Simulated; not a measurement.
## Strength of the C–Te bond: CH3Te → CH3 + Te

Species: CH3Te `C[Te]`, doublet; CH3 `[CH3]`, doublet; Te atom, triplet. 

Shapes, held fixed at every level: PBE0-D4/def2-TZVP. Programs: an electronic-structure code. The zero-point and thermal change to 298 K, harmonic and unscaled (PBE0-D4/def2-TZVP), is -32.8 kJ/mol.

Problem. Estimate ΔH(298 K) of this reaction.

Solution. The highest level, CCSD(T)/def2-TZVPP, gives ΔH(298 K) = +197.0 kJ/mol; the levels span +166.9 to +223.7. The column of differences is taken from that level and isn't an error. No measured value is set beside it here. Open shells run unrestricted unless RO is named. For atoms past krypton def2 sets carry core potentials with scalar relativity. Correlated rows may include outer-core shells of Te, which these sets cover unevenly. Spin-orbit coupling lowers the free atoms by 25.2 kJ/mol; the thermal change holds that. Core time is wall time times threads, on shared x86 and Arm servers, and rough.

```csv
level,kind,ΔH(298 K) (kJ/mol),less CCSD(T)/def2-TZVPP,core time (sum over the molecules)
PBE-D4/def2-TZVPP,GGA,+223.7,+26.7,32 s
r2SCAN-D4/def2-TZVPP,meta-GGA,+193.9,-3.1,48 s
BHLYP-D4/def2-TZVPP,global hybrid,+183.6,-13.4,24 s
PBE0-D4/def2-TZVPP,global hybrid,+208.9,+11.9,24 s
r2SCAN0-D4/def2-TZVPP,global hybrid,+185.1,-11.9,35 s
MP2/def2-SVP,perturbation theory,+175.4,-21.6,–
CCSD(T)/def2-SVP,coupled cluster or CI,+166.9,-30.1,15 s
CCSD(T)/def2-TZVPP,coupled cluster or CI,+197.0,0.0,2 min
```

Time and hardware: 24 timed runs behind this (inputs of 4 to 7 atoms) took 0.35 s to 2.2 min of wall time each (median 4.3 s), on 2 to 4 threads (processor not recorded). Among them: PBE-D4/def2-TZVPP single point (3 runs, 4 to 7 atoms), 0.45 to 16 s each on 2 to 4 threads; PBE0-D4/def2-TZVP vibrational analysis (2 runs, 4 to 5 atoms), 3.1 s to 2.2 min each on 2 threads. The times give a sense of scale, and aren't a controlled comparison. The program was a development build.
